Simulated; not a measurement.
Input (CCSD(T)/6-31G):

Input:
```yaml
crystal:
  periodic: [false, false, false]
  atoms:
    - {symbol: C, position_ang: [-0.12349953, -1.81565076, 0.05312441]}
    - {symbol: C, position_ang: [0.95093888, -1.26782415, -0.92485964]}
    - {symbol: C, position_ang: [1.72767343, -0.13896395, -0.33932303]}
    - {symbol: C, position_ang: [1.19915119, 1.22918436, -0.29167495]}
    - {symbol: S, position_ang: [-0.27498717, 1.36853235, 0.85136830]}
    - {symbol: C, position_ang: [-1.46709375, 0.42417833, -0.15075173]}
    - {symbol: C, position_ang: [-1.47911204, -1.09788853, 0.02708825]}
    - {symbol: H, position_ang: [0.28869368, -1.77433380, 1.06279249]}
    - {symbol: H, position_ang: [-0.29852023, -2.87201446, -0.16624616]}
    - {symbol: H, position_ang: [0.47284614, -0.96802686, -1.86386115]}
    - {symbol: H, position_ang: [1.63675199, -2.08274942, -1.16823269]}
    - {symbol: H, position_ang: [2.50737260, -0.39619622, 0.36943924]}
    - {symbol: H, position_ang: [1.92237123, 1.94238032, 0.10036691]}
    - {symbol: H, position_ang: [0.84744984, 1.58449557, -1.26300582]}
    - {symbol: H, position_ang: [-2.44957629, 0.82488391, 0.10147521]}
    - {symbol: H, position_ang: [-1.28016389, 0.69130871, -1.19251854]}
    - {symbol: H, position_ang: [-2.08364176, -1.50190621, -0.79255788]}
    - {symbol: H, position_ang: [-2.01213774, -1.34257109, 0.94883555]}
basis:
  gaussian:
    orbitals: 6-31G
magnetization: {spin_polarized: true, initial_magnetization: 1}
correlation: {method: ccsd_t, electrons: outside_noble_gas}
```

Output:

```
Functional definition: HF
integrals: 0.21 GiB planned
1254 factors; integrals over basis functions are off by at most 1.9e-4 eV
0.64 GiB of device memory are held for the factors and their scratch space
mean field: 0.50 GiB planned
mean field evaluation 1: about -17165.9983 eV, gradient 2.0e1 eV
mean field evaluation 2: about -17165.9936 eV, gradient 2.0e1 eV
mean field evaluation 4: about -17168.9454 eV, gradient 2.7e0 eV
mean field evaluation 8: about -17169.0278 eV, gradient 7.2e-4 eV
mean field evaluation 16: about -17168.9550 eV, gradient 2.7e0 eV
mean field evaluation 32: about -17169.0273 eV, gradient 1.2e-4 eV
mean field evaluation 64: about -17164.5400 eV, gradient 1.0e-3 eV
mean field -17169.02725774 eV, -630.9501141373 hartree, gradient 1.1e-6 eV, S^2 0.770489; 1 other end points of the search recorded, 0 dependent functions left out
11 core orbitals not correlated
reference -17169.02725774 eV, -630.9501141373 hartree; 21, 20 occupied and 57, 58 virtual orbitals, 1254 factors
second order -15.72388606 eV of doubles, -0.00000000 eV of singles
coupled cluster: 1.30 GiB planned
cycle   1  -17.03538424 eV  change    -1.3e0 eV  update   1.0e-1
cycle   2  -17.67460174 eV  change   -6.4e-1 eV  update   3.6e-2
cycle   3  -17.79821925 eV  change   -1.2e-1 eV  update   1.4e-2
cycle   4  -17.80621540 eV  change   -8.0e-3 eV  update   5.4e-3
cycle   5  -17.80698716 eV  change   -7.7e-4 eV  update   2.7e-3
cycle   6  -17.80669576 eV  change    2.9e-4 eV  update   1.2e-3
cycle   7  -17.80663560 eV  change    6.0e-5 eV  update   5.6e-4
cycle   8  -17.80666947 eV  change   -3.4e-5 eV  update   2.2e-4
cycle   9  -17.80667312 eV  change   -3.6e-6 eV  update   9.7e-5
cycle  10  -17.80667483 eV  change   -1.7e-6 eV  update   3.6e-5
perturbative correction -0.46731543 eV, -0.0171735251 hartree
Total energy: -17187.30124800 eV, -631.6216708928 hartree
```

It need not be the lowest isomer of its formula.
